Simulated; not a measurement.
A nudged elastic band was laid between two geometries of CH₅BFSi (9 atoms, charge 1, multiplicity 1).

All numbers below come from RKS PBE-D4/6-31G.

| Item | Value |
| --- | --- |
| movable images | 7 |
| climbing image | yes |
| spring | 5.0 eV/Å² |
| optimiser | quadratic models (default) |
| start path | IDPP |
| force threshold | 0.05 eV/Å |
| iteration limit | 60 |
| end points | relaxed |

Initial state:

```xyz
9
Properties=species:S:1:pos:R:3
B 0.017 1.808 -0.631
Si 0.587 -0.111 -0.504
C -0.312 -1.292 0.727
F -1.328 -0.548 1.404
H -0.848 2.110 -1.407
H 0.534 2.617 0.090
H 1.702 -0.732 -1.319
H 0.412 -1.706 1.459
H -0.762 -2.146 0.181
```

Final state:

```xyz
9
Properties=species:S:1:pos:R:3
B 0.031 1.820 -0.652
Si 0.568 -0.105 -0.486
C -0.324 -1.296 0.741
F -1.345 -0.577 1.432
H 0.559 2.635 0.054
H -0.818 2.121 -1.446
H 1.683 -0.737 -1.292
H 0.410 -1.711 1.463
H -0.764 -2.149 0.185
```

(1) What changes between the two ends?

(2) What energy profile does the band end with?

(3) What is the geometry of the highest image?

(4) What are the harmonic wavenumbers there?

Answers

(1) No bond is made or broken. The dihedral H5–B1–Si2–C3 goes from -89 to 90°.

(2) The forces met the threshold. The highest image is number 4 of 0 to 8, 8.1 kcal/mol above the ends, which have the same energy within 2 meV. A vibrational analysis at the climbing image gives one clearly imaginary mode, 327i cm⁻¹: a first-order saddle point. Limits of this set-up: no polarisation functions, the dipole of an ion depends on the origin.

| image | path coordinate (Å) | energy (kcal/mol) | dihedral H5–B1–Si2–C3 (°) |
| --- | --- | --- | --- |
| 0 | 0.00 | 0.0 | -89 |
| 1 | 0.56 | 0.8 | -71 |
| 2 | 1.12 | 3.4 | -47 |
| 3 | 1.69 | 6.6 | -23 |
| 4 | 2.25 | 8.1 | -1 |
| 5 | 2.80 | 6.7 | 23 |
| 6 | 3.36 | 3.5 | 46 |
| 7 | 3.92 | 0.9 | 70 |
| 8 | 4.48 | 0.0 | 90 |

(3) 
```xyz
9
Properties=species:S:1:pos:R:3
B 0.141 1.991 -0.406
Si 0.695 -0.034 -0.208
C -0.490 -1.404 0.408
F -1.781 -0.879 0.703
H -0.984 2.267 -0.118
H 0.984 2.738 -0.800
H 2.072 -0.579 -0.530
H -0.063 -1.895 1.312
H -0.572 -2.205 -0.362
```

(4) 327i, 93, 111, 325, 327, 504, 579, 647, 686, 810, 878, 1006, 1097, 1133, 1246, 1386, 2144, 2622, 2772, 2913, 2950 cm⁻¹.

Run time: 66 s on 1 thread of Arm Neoverse V2, with other jobs on the host, peak memory 0.1 GiB.
